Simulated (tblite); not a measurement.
Compound: C2H12N2OSi3.
Atom-mapped SMILES: `[CH3:1][C:2](=[O:3])[Si@H:4]([NH2:5])[N:6]([SiH3:7])[SiH3:8]` (hydrogens: H9, H10, H11 on C1; H12 on Si4; H13, H14 on N5; H15, H16, H17 on Si7; H18, H19, H20 on Si8)

Computed with GFN2-xTB (tblite), gas phase: L-BFGS steps from a force-field or distance-geometry start until the largest atomic force falls under 0.01 eV/Å.

Step 57: E = -695.5958 eV
```
atom  x, y, z in Å  |  force x, y, z in eV/Å
C1      2.7111   -1.0181   -0.6633   -0.032  -0.004   0.037
C2      1.5283   -0.8426    0.2499   -0.059  -0.029  -0.043
O3      1.2159   -1.6842    1.0644    0.003  -0.046  -0.023
Si4     0.4778    0.7538    0.0843   -0.014   0.094   0.028
N5      0.8629    1.6252    1.5201   -0.040   0.117   0.078
N6     -1.1858    0.2720   -0.1236    0.013  -0.038  -0.008
Si7    -2.0013    0.5871   -1.6338    0.017  -0.047   0.042
Si8    -1.8717   -0.7991    1.0862    0.027   0.004  -0.016
H9      2.3514   -1.0128   -1.6924    0.042  -0.004   0.065
H10     3.3806   -0.1692   -0.5384   -0.023  -0.030  -0.006
H11     3.2331   -1.9487   -0.4504    0.031   0.010  -0.041
H12     0.8907    1.5888   -1.0335    0.038   0.032  -0.072
H13     0.6211    2.6026    1.5938   -0.036  -0.064  -0.081
H14     0.6589    1.1766    2.3998    0.072  -0.047   0.008
H15    -1.4452   -0.2492   -2.7109   -0.019   0.035   0.053
H16    -3.4204    0.2947   -1.4521    0.006   0.002   0.019
H17    -1.7893    2.0031   -1.9455    0.003  -0.005  -0.007
H18    -1.1386   -0.6153    2.3331   -0.013   0.028   0.033
H19    -1.8255   -2.1873    0.6369    0.012  -0.025  -0.039
H20    -3.2591   -0.3665    1.2721   -0.030   0.018  -0.027
```

Step 58: E = -695.5979 eV
```
atom  x, y, z in Å  |  force x, y, z in eV/Å
C1      2.7083   -1.0180   -0.6624   -0.006  -0.010   0.042
C2      1.5265   -0.8436    0.2531   -0.060  -0.066  -0.065
O3      1.2099   -1.6907    1.0609    0.010  -0.002  -0.041
Si4     0.4809    0.7564    0.0863    0.001   0.053   0.026
N5      0.8693    1.6305    1.5188   -0.046   0.106   0.079
N6     -1.1798    0.2689   -0.1229   -0.009  -0.020   0.000
Si7    -1.9966    0.5854   -1.6311   -0.008  -0.023   0.024
Si8    -1.8716   -0.7993    1.0857    0.001  -0.014  -0.012
H9      2.3497   -1.0110   -1.6927    0.041  -0.008   0.097
H10     3.3760   -0.1676   -0.5355   -0.022  -0.040  -0.012
H11     3.2336   -1.9485   -0.4512    0.007   0.038  -0.049
H12     0.8882    1.5907   -1.0333    0.049   0.034  -0.080
H13     0.6164    2.6048    1.5899   -0.035  -0.041  -0.065
H14     0.6679    1.1803    2.3981    0.073  -0.042   0.024
H15    -1.4451   -0.2500   -2.7096   -0.006   0.024   0.043
H16    -3.4149    0.2952   -1.4458   -0.008  -0.006   0.019
H17    -1.7932    2.0022   -1.9479    0.016  -0.012   0.003
H18    -1.1442   -0.6227    2.3367   -0.007   0.040   0.032
H19    -1.8252   -2.1866    0.6331    0.008  -0.024  -0.037
H20    -3.2612   -0.3656    1.2666    0.002   0.012  -0.028
```

Step 59: E = -695.6003 eV
```
atom  x, y, z in Å  |  force x, y, z in eV/Å
C1      2.7056   -1.0186   -0.6608    0.024  -0.014   0.037
C2      1.5236   -0.8458    0.2549   -0.043  -0.077  -0.077
O3      1.2038   -1.6983    1.0560   -0.001   0.034  -0.049
Si4     0.4849    0.7604    0.0883    0.019  -0.001   0.008
N5      0.8737    1.6366    1.5189   -0.046   0.065   0.061
N6     -1.1722    0.2647   -0.1228   -0.025   0.008   0.014
Si7    -1.9920    0.5835   -1.6273   -0.040   0.018   0.001
Si8    -1.8706   -0.7990    1.0852   -0.026  -0.039   0.005
H9      2.3500   -1.0102   -1.6919    0.025  -0.009   0.096
H10     3.3715   -0.1671   -0.5328   -0.013  -0.032  -0.008
H11     3.2353   -1.9481   -0.4527   -0.014   0.047  -0.041
H12     0.8875    1.5934   -1.0351    0.051   0.022  -0.063
H13     0.6075    2.6069    1.5855   -0.038  -0.013  -0.028
H14     0.6776    1.1815    2.3971    0.072  -0.011   0.025
H15    -1.4468   -0.2494   -2.7080    0.013   0.002   0.021
H16    -3.4096    0.2961   -1.4378   -0.025  -0.015   0.022
H17    -1.7981    2.0009   -1.9506    0.028  -0.022   0.017
H18    -1.1504   -0.6271    2.3418   -0.008   0.047   0.016
H19    -1.8235   -2.1863    0.6299    0.005  -0.011  -0.029
H20    -3.2629   -0.3634    1.2592    0.042   0.002  -0.029
```

Step 60: E = -695.6023 eV
```
atom  x, y, z in Å  |  force x, y, z in eV/Å
C1      2.7054   -1.0199   -0.6591    0.036  -0.010   0.021
C2      1.5212   -0.8490    0.2532   -0.016  -0.049  -0.066
O3      1.1998   -1.7036    1.0510   -0.027   0.037  -0.040
Si4     0.4889    0.7634    0.0883    0.023  -0.034  -0.012
N5      0.8737    1.6399    1.5200   -0.044   0.037   0.026
N6     -1.1668    0.2627   -0.1229   -0.030   0.027   0.024
Si7    -1.9903    0.5833   -1.6240   -0.055   0.041  -0.013
Si8    -1.8685   -0.7979    1.0856   -0.033  -0.053   0.020
H9      2.3533   -1.0113   -1.6903    0.003  -0.009   0.059
H10     3.3693   -0.1678   -0.5312    0.002  -0.011   0.005
H11     3.2376   -1.9479   -0.4536   -0.015   0.030  -0.021
H12     0.8889    1.5953   -1.0389    0.046   0.004  -0.032
H13     0.5942    2.6068    1.5830   -0.034  -0.021   0.009
H14     0.6830    1.1775    2.3961    0.069   0.028   0.019
H15    -1.4492   -0.2475   -2.7062    0.025  -0.016   0.004
H16    -3.4074    0.2983   -1.4312   -0.036  -0.021   0.024
H17    -1.8018    2.0005   -1.9532    0.036  -0.022   0.027
H18    -1.1545   -0.6243    2.3471   -0.015   0.045  -0.007
H19    -1.8192   -2.1857    0.6298    0.003   0.002  -0.019
H20    -3.2628   -0.3620    1.2533    0.063  -0.005  -0.028
```

Problem. Estimate the geometry and energy of step 61. (The exact step hangs on the optimiser's Hessian estimate; all steps are aligned on step 60, rigid shifts and turns removed.)

Solution. E = -695.6039 eV, largest force 0.093 eV/Å
```
atom  x, y, z in Å  |  force x, y, z in eV/Å
C1      2.7072   -1.0219   -0.6575    0.029   0.000   0.000
C2      1.5195   -0.8527    0.2486    0.010  -0.001  -0.033
O3      1.1970   -1.7069    1.0458   -0.058   0.017  -0.025
Si4     0.4927    0.7647    0.0866    0.009  -0.038  -0.026
N5      0.8705    1.6411    1.5212   -0.039   0.012  -0.012
N6     -1.1635    0.2632   -0.1228   -0.032   0.035   0.025
Si7    -1.9910    0.5850   -1.6213   -0.051   0.036  -0.015
Si8    -1.8655   -0.7963    1.0870   -0.018  -0.049   0.024
H9      2.3585   -1.0137   -1.6882   -0.015  -0.009   0.002
H10     3.3687   -0.1690   -0.5300    0.021   0.012   0.019
H11     3.2404   -1.9483   -0.4536    0.001  -0.003   0.001
H12     0.8918    1.5959   -1.0439    0.039  -0.015   0.003
H13     0.5776    2.6044    1.5828   -0.028  -0.044   0.038
H14     0.6854    1.1703    2.3947    0.065   0.066   0.006
H15    -1.4515   -0.2452   -2.7042    0.026  -0.025  -0.003
H16    -3.4077    0.3015   -1.4257   -0.041  -0.024   0.025
H17    -1.8047    2.0007   -1.9552    0.041  -0.009   0.033
H18    -1.1572   -0.6159    2.3521   -0.022   0.037  -0.028
H19    -1.8129   -2.1845    0.6320    0.005   0.007  -0.010
H20    -3.2606   -0.3617    1.2486    0.057  -0.006  -0.024
```

The energy changes by -0.0017 eV. The first-order estimate −F·Δx gives -0.0023 eV and the mean of the old and new forces, exact on a quadratic surface, -0.0017 eV. The step makes an angle of 70° with the force vector and moves no atom by more than 0.017 Å.

The cost below is that of the whole relaxation. The run took 2.6 s of wall time on Arm Neoverse V1, one thread, no GPU, shared host with 32 logical CPUs at a one-minute load of 34.
